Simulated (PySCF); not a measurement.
A calculated (PBE0, PySCF 2.14, cc-pVDZ-X2C, the spin-free X2C one-electron Hamiltonian (Gaussian nucleus)) atom or ion has these occupied shells.

```
shell  electrons  orbital energy (eV)  rms radius, mean of both spins (bohr)
 1s α          1            -131562.4                                 0.0141
 1s β          1            -131562.4                                 0.0141
 2s α          1             -25151.6                                 0.0570
 2s β          1             -25151.6                                 0.0570
 2p α          3             -20713.3                                 0.0545
 2p β          3             -20713.3                                 0.0545
 3s α          1              -6486.8                                  0.146
 3s β          1              -6486.1                                  0.146
 3p α          3              -5260.2                                  0.152
 3p β          3              -5259.4                                  0.152
 3d α          5              -4188.5                                  0.140
 3d β          5              -4187.8                                  0.140
 4s α          1              -1719.6                                  0.312
 4s β          1              -1719.2                                  0.312
 4p α          3              -1315.4                                  0.338
 4p β          3              -1315.0                                  0.338
 4d α          5              -910.38                                  0.353
 4d β          5              -909.91                                  0.353
 4f α          7              -505.52                                  0.347
 4f β          7              -504.64                                  0.347
 5s α          1              -399.51                                  0.638
 5s β          1              -397.04                                  0.638
 5p α          3              -270.23                                  0.718
 5p β          3              -267.00                                  0.718
 5d α          5              -134.11                                  0.844
 5d β          5              -129.75                                  0.844
 6s α          1              -64.724                                   1.42
 6s β          1              -61.504                                   1.42
 6p α          3              -33.381                                   1.78
 6p β          3              -30.961                                   1.78
 5f α          7              -13.131                                   1.37
 5f β          2              -10.266                                   1.37
 7s α          1              -10.126                                   3.90
```

Task: Name the element and its charge.

Result: Bk⁺ (berkelium, charge +1), in [Rn] 5f9 7s1, one real determinant.
